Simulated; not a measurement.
The numbers below are computed, except where a source is named.
Kinetic energies: the exact non-interacting value of the Kohn-Sham orbitals and orbital-free approximations, as 100 (|E| - |E exact|)/|E exact|, negative where the magnitude is too small. Species: Bi47+ [Kr]; Cm+ [Rn] 5f7 7s2; F2+ [He] 2s2 2p3; Be+ [He] 2s1. Code: a radial shooting solver on a logarithmic mesh with Libxc functionals. Model: non-relativistic Kohn-Sham, PBE, spin-polarised, spherical densities, point nucleus. Every spin shell is full or empty, so the densities are truly spherical. Functionals are evaluated on that one density, not self-consistently.

| functional | Bi47+ | Cm+ | F2+ | Be+ |
|---|---|---|---|---|
| exact (hartree) | 18558.8 | 28391.5 | 97.5520 | 14.2488 |
| Thomas-Fermi | -5.03 | -4.34 | -8.76 | -10.04 |
| TF + vW/5 | +2.64 | +2.32 | +6.63 | +9.13 |
| APBEK | -0.01 | +0.06 | +0.21 | +0.36 |
| revAPBEK | +0.14 | +0.19 | +0.80 | +1.21 |
| Perdew 92 | -0.76 | -0.63 | -0.19 | +0.63 |
| Pearson | -0.98 | -0.77 | -2.86 | -3.96 |
| LKT | +17.42 | +14.87 | +42.22 | +56.76 |
| PG1 | +13.63 | +11.57 | +35.56 | +49.34 |

Time and hardware: 4 timed runs behind this took 0.14 to 0.49 s of wall time each, on one thread (processor not recorded).
